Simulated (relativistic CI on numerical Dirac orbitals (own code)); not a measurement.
# Pa22+: q coefficients and field-shift factors

Method of calculation: Dirac-Coulomb-Breit CI, orbitals from a KLI potential per configuration, derivatives by finite differences, unscaled Slater integrals, QED left out (own radial code, finite nucleus).

Configuration list (outside the closed core [Kr] 4d10 4f14): 5s2 5p6 5d, 5s2 5p6 5f, 5s2 5p5 5d2, 5s2 5p6 6s, 5s 5p6 5d2, 5s2 5p5 5d 5f, 5s2 5p6 6p. Double excitations out of closed p, d and f shells are left out; levels of such configurations are missing from the list, as are those of other unlisted configurations, and high levels can miss mixing partners.

With x = (α/α₀)² − 1 an excitation energy changes as ω = ω₀ + qx; K = 2q/ω₀ is the relative enhancement. Terms are leading LS components, so labels can repeat. The field-shift factor is F = δν/δ⟨r²⟩ for the transition from the lowest level.

Lowest level 5s2 5p6 5d 2D_3/2.

```
               Level  ω₀ (cm⁻¹)  q (cm⁻¹)       K  F (GHz/fm²)
   5s2 5p6 5d 2D_5/2      81044     81230       2         8.25
 5s2 5p5 5d2 4D°_1/2     760398     42890   0.113         32.7
 5s2 5p5 5d2 4D°_3/2     760729     35690  0.0938         32.6
 5s2 5p5 5d2 4F°_5/2     777477     37730  0.0971         33.2
 5s2 5p5 5d2 4G°_7/2     787898     34470  0.0875         32.8
 5s2 5p5 5d2 4P°_3/2     819257     44030   0.107         33.5
 5s2 5p5 5d2 4D°_5/2     830168    112500   0.271         40.3
 5s2 5p5 5d2 4D°_7/2     846594    117600   0.278           41
 5s2 5p5 5d2 4G°_9/2     846899    114000   0.269           41
 5s2 5p5 5d2 4D°_3/2     856153    116600   0.272         40.1
 5s2 5p5 5d2 4P°_5/2     858453    116800   0.272           41
5s2 5p5 5d2 2H°_11/2     865923    118700   0.274         42.1
 5s2 5p5 5d2 2G°_7/2     870328    113800   0.262         41.1
 5s2 5p5 5d2 4P°_1/2     878420    116500   0.265           40
 5s2 5p5 5d2 2F°_7/2     889828    116800   0.262           42
 5s2 5p5 5d2 2D°_5/2     893097    115800   0.259         41.9
 5s2 5p5 5d2 2D°_3/2     898037    115800   0.258         41.4
 5s2 5p5 5d2 2G°_9/2     902419    120300   0.267         42.4
5s2 5p5 5d2 4G°_11/2     931351    187900   0.404         49.1
 5s2 5p5 5d2 2F°_5/2     931713    110700   0.238         42.7
 5s2 5p5 5d2 2D°_5/2     940025    193400   0.412         48.7
 5s2 5p5 5d2 2F°_7/2     945860    184900   0.391         48.8
 5s2 5p5 5d2 2G°_9/2     953470    187400   0.393         49.3
```

At this charge energies of transitions that change n are usually good to better than 1 %, and those within a shell (Δn = 0) to a few per cent.
